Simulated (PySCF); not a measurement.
Isomers of C8H12O2.

All values: PBE0/pcSseg-1 (PySCF) at GFN2-xTB geometries, gas phase, one conformer each.

Task: Rank by the highest Hirshfeld charge on any atom, lowest value first.
A. `[CH3:1][O:2][C:3]1=[CH:4][C:5]([CH2:6][OH:7])=[CH:8][CH2:9][CH2:10]1` with C1–O2–C3–C4 0°, C4–C5–C6–O7 167°, C5–C6–O7–H -53°, C3–C4–C5–C6 166°, C5–C8–C9–C10 33°, C8–C9–C10–C3 -46°, O2–C3–C10–C9 -149°
B. `[CH3:1][CH:2]([CH3:3])[O:4][C@@H:5]1[CH2:6][CH:7]=[CH:8][C:9]1=[O:10]` with C1–C2–O4–C5 -153°, C2–O4–C5–C6 -169°
C. `[CH3:1][CH:2]([CH3:3])[O:4][C:5]1=[CH:6][CH2:7][CH:8]=[CH:9][O:10]1` with C1–C2–O4–C5 -164°, C2–O4–C5–C6 -170°
D. `[CH2:1]=[C:2]([C:3]#[C:4][CH3:5])[CH2:6][O:7][CH2:8][O:9][CH3:10]` with C1–C2–C6–O7 -2°, C2–C6–O7–C8 180°, C6–O7–C8–O9 -67°, O7–C8–O9–C10 -66°
E. `[O:1]=[CH:2][O:3][C@@H:4]1[CH2:5][CH2:6][C@@H:7]2[CH2:8][C@@H:9]2[CH2:10]1` with O1–C2–O3–C4 0°, C2–O3–C4–C5 -154°, O3–C4–C5–C6 171°, C4–C5–C6–C7 51°, C5–C6–C7–C8 52°, C6–C7–C8–C9 -110°
F. `[CH2:1]=[C:2]1[CH2:3][CH2:4][CH2:5][C@H:6]([C:7](=[O:8])[OH:9])[CH2:10]1` with C5–C6–C7–O8 -81°, C6–C7–O9–H -178°, C1–C2–C3–C4 121°, C2–C3–C4–C5 57°, C3–C4–C5–C6 -58°, C4–C5–C6–C7 178°

Result: D (+0.068 e), C (+0.132 e), B (+0.143 e), A (+0.158 e), E (+0.175 e), F (+0.218 e).

Task: Rank by LUMO energy, highest first.
A. `[CH3:1][CH:2]([CH3:3])[O:4][C@@H:5]1[CH2:6][CH:7]=[CH:8][C:9]1=[O:10]` with C1–C2–O4–C5 -153°, C2–O4–C5–C6 -169°
B. `[CH3:1][C:2](=[O:3])[O:4][CH:5]=[C:6]1[CH2:7][CH:8]([CH3:9])[CH2:10]1` with C1–C2–O4–C5 179°, C2–O4–C5–C6 178°
C. `[CH3:1][CH2:2][C@@H:3]1[CH2:4][C:5](=[O:6])[CH2:7][CH2:8][C:9]1=[O:10]` with C1–C2–C3–C4 180°, C2–C3–C4–C5 -68°, C3–C4–C5–O6 125°, C4–C5–C7–C8 53°, C5–C7–C8–C9 -49°
D. `[O:1]=[CH:2][O:3][C@@H:4]1[CH2:5][CH2:6][C@@H:7]2[CH2:8][C@@H:9]2[CH2:10]1` with O1–C2–O3–C4 0°, C2–O3–C4–C5 -154°, O3–C4–C5–C6 171°, C4–C5–C6–C7 51°, C5–C6–C7–C8 52°, C6–C7–C8–C9 -110°
E. `[CH2:1]=[C:2]1[CH2:3][CH2:4][CH2:5][C@H:6]([C:7](=[O:8])[OH:9])[CH2:10]1` with C5–C6–C7–O8 -81°, C6–C7–O9–H -178°, C1–C2–C3–C4 121°, C2–C3–C4–C5 57°, C3–C4–C5–C6 -58°, C4–C5–C6–C7 178°
F. `[CH2:1]=[C:2]([C:3]#[C:4][CH3:5])[CH2:6][O:7][CH2:8][O:9][CH3:10]` with C1–C2–C6–O7 -2°, C2–C6–O7–C8 180°, C6–O7–C8–O9 -67°, O7–C8–O9–C10 -66°

Result: D (0.35 eV), E (0.14 eV), B (-0.18 eV), F (-0.38 eV), C (-0.99 eV), A (-1.58 eV).

Task: Rank by the highest IAO charge on any atom, highest value first.
A. `[CH3:1][O:2][C:3]1=[CH:4][C:5]([CH2:6][OH:7])=[CH:8][CH2:9][CH2:10]1` with C1–O2–C3–C4 0°, C4–C5–C6–O7 167°, C5–C6–O7–H -53°, C3–C4–C5–C6 166°, C5–C8–C9–C10 33°, C8–C9–C10–C3 -46°, O2–C3–C10–C9 -149°
B. `[CH3:1][C:2]1=[CH:3][C@@H:4]([C:5](=[O:6])[OH:7])[CH2:8][CH2:9][CH2:10]1` with C3–C4–C5–O6 102°, C4–C5–O7–H 177°, C2–C3–C4–C5 -111°, C3–C4–C8–C9 -42°, C4–C8–C9–C10 62°, C8–C9–C10–C2 -50°
C. `[CH3:1][CH2:2][C@@H:3]1[CH2:4][C:5](=[O:6])[CH2:7][CH2:8][C:9]1=[O:10]` with C1–C2–C3–C4 180°, C2–C3–C4–C5 -68°, C3–C4–C5–O6 125°, C4–C5–C7–C8 53°, C5–C7–C8–C9 -49°
D. `[CH2:1]=[C:2]([C:3]#[C:4][CH3:5])[CH2:6][O:7][CH2:8][O:9][CH3:10]` with C1–C2–C6–O7 -2°, C2–C6–O7–C8 180°, C6–O7–C8–O9 -67°, O7–C8–O9–C10 -66°
E. `[CH:1]#[C:2][CH2:3][CH2:4][C@H:5]([CH3:6])[C:7](=[O:8])[O:9][CH3:10]` with C2–C3–C4–C5 62°, C3–C4–C5–C6 -174°, C4–C5–C7–O8 29°, C5–C7–O9–C10 -177°
F. `[CH3:1][CH:2]([CH3:3])[O:4][C:5]1=[CH:6][CH2:7][CH:8]=[CH:9][O:10]1` with C1–C2–O4–C5 -164°, C2–O4–C5–C6 -170°

Result: B (+0.535 e), E (+0.517 e), C (+0.388 e), F (+0.365 e), A (+0.346 e), D (+0.173 e).

All values together:

```tsv
SMILES	μ (D)	HOMO (eV)	LUMO (eV)	lowest IAO charge (e)	highest IAO charge (e)	lowest Hirshfeld charge (e)	highest Hirshfeld charge (e)
C#CCC[C@H](C)C(=O)OC	1.43	-7.71	0.32	-0.475 (O)	+0.517 (C)	-0.252 (O)	+0.219 (C)
COC(=O)[C@@H]1CC=CCC1	1.97	-7.14	0.33	-0.467 (O)	+0.520 (C)	-0.266 (O)	+0.215 (C)
C=C(C#CC)COCOC	0.69	-6.64	-0.38	-0.435 (C)	+0.173 (H)	-0.149 (O)	+0.068 (C)
C=C1CCC[C@H](C(=O)O)C1	1.68	-7.20	0.14	-0.482 (O)	+0.534 (C)	-0.271 (O)	+0.218 (C)
CC(C)O[C@@H]1CC=CC1=O	2.80	-6.65	-1.58	-0.434 (C)	+0.350 (C)	-0.235 (O)	+0.143 (C)
CC(=O)OC=C1CC(C)C1	2.41	-6.70	-0.18	-0.476 (C)	+0.530 (C)	-0.259 (O)	+0.219 (C)
O=CO[C@@H]1CC[C@@H]2C[C@@H]2C1	2.22	-7.84	0.35	-0.458 (O)	+0.401 (C)	-0.257 (O)	+0.175 (C)
CC(C)OC1=CCC=CO1	1.16	-5.73	0.41	-0.435 (C)	+0.365 (C)	-0.130 (C)	+0.132 (C)
CC1=C[C@@H](C(=O)O)CCC1	1.42	-6.90	0.05	-0.486 (O)	+0.535 (C)	-0.259 (O)	+0.218 (C)
CC[C@@H]1CC(=O)CCC1=O	0.35	-7.31	-0.99	-0.420 (C)	+0.388 (C)	-0.234 (O)	+0.169 (C)
COC1=CC(CO)=CCC1	2.28	-5.75	-0.27	-0.544 (O)	+0.346 (H)	-0.225 (O)	+0.158 (H)
```

Conformers: `[CH:1]#[C:2][CH2:3][CH2:4][C@H:5]([CH3:6])[C:7](=[O:8])[O:9][CH3:10]` with C2–C3–C4–C5 62°, C3–C4–C5–C6 -174°, C4–C5–C7–O8 29°, C5–C7–O9–C10 -177°; `[CH3:1][O:2][C:3](=[O:4])[C@@H:5]1[CH2:6][CH:7]=[CH:8][CH2:9][CH2:10]1` with C1–O2–C3–O4 0°, O2–C3–C5–C6 61°, C3–C5–C6–C7 -170°, C5–C6–C7–C8 16°, C7–C8–C9–C10 16°, C8–C9–C10–C5 -47°; `[CH2:1]=[C:2]([C:3]#[C:4][CH3:5])[CH2:6][O:7][CH2:8][O:9][CH3:10]` with C1–C2–C6–O7 -2°, C2–C6–O7–C8 180°, C6–O7–C8–O9 -67°, O7–C8–O9–C10 -66°; `[CH2:1]=[C:2]1[CH2:3][CH2:4][CH2:5][C@H:6]([C:7](=[O:8])[OH:9])[CH2:10]1` with C5–C6–C7–O8 -81°, C6–C7–O9–H -178°, C1–C2–C3–C4 121°, C2–C3–C4–C5 57°, C3–C4–C5–C6 -58°, C4–C5–C6–C7 178°; `[CH3:1][CH:2]([CH3:3])[O:4][C@@H:5]1[CH2:6][CH:7]=[CH:8][C:9]1=[O:10]` with C1–C2–O4–C5 -153°, C2–O4–C5–C6 -169°; `[CH3:1][C:2](=[O:3])[O:4][CH:5]=[C:6]1[CH2:7][CH:8]([CH3:9])[CH2:10]1` with C1–C2–O4–C5 179°, C2–O4–C5–C6 178°; `[O:1]=[CH:2][O:3][C@@H:4]1[CH2:5][CH2:6][C@@H:7]2[CH2:8][C@@H:9]2[CH2:10]1` with O1–C2–O3–C4 0°, C2–O3–C4–C5 -154°, O3–C4–C5–C6 171°, C4–C5–C6–C7 51°, C5–C6–C7–C8 52°, C6–C7–C8–C9 -110°; `[CH3:1][CH:2]([CH3:3])[O:4][C:5]1=[CH:6][CH2:7][CH:8]=[CH:9][O:10]1` with C1–C2–O4–C5 -164°, C2–O4–C5–C6 -170°; `[CH3:1][C:2]1=[CH:3][C@@H:4]([C:5](=[O:6])[OH:7])[CH2:8][CH2:9][CH2:10]1` with C3–C4–C5–O6 102°, C4–C5–O7–H 177°, C2–C3–C4–C5 -111°, C3–C4–C8–C9 -42°, C4–C8–C9–C10 62°, C8–C9–C10–C2 -50°; `[CH3:1][CH2:2][C@@H:3]1[CH2:4][C:5](=[O:6])[CH2:7][CH2:8][C:9]1=[O:10]` with C1–C2–C3–C4 180°, C2–C3–C4–C5 -68°, C3–C4–C5–O6 125°, C4–C5–C7–C8 53°, C5–C7–C8–C9 -49°; `[CH3:1][O:2][C:3]1=[CH:4][C:5]([CH2:6][OH:7])=[CH:8][CH2:9][CH2:10]1` with C1–O2–C3–C4 0°, C4–C5–C6–O7 167°, C5–C6–O7–H -53°, C3–C4–C5–C6 166°, C5–C8–C9–C10 33°, C8–C9–C10–C3 -46°, O2–C3–C10–C9 -149°.

Cost: 11 timed runs behind this (PBE0/pcSseg-1 NMR shielding; inputs of 22 atoms) took 41 s to 2.9 min of wall time each (median 62 s), on one thread of various Arm Neoverse and Intel Xeon processors (where recorded). Some hosts were shared with other jobs.
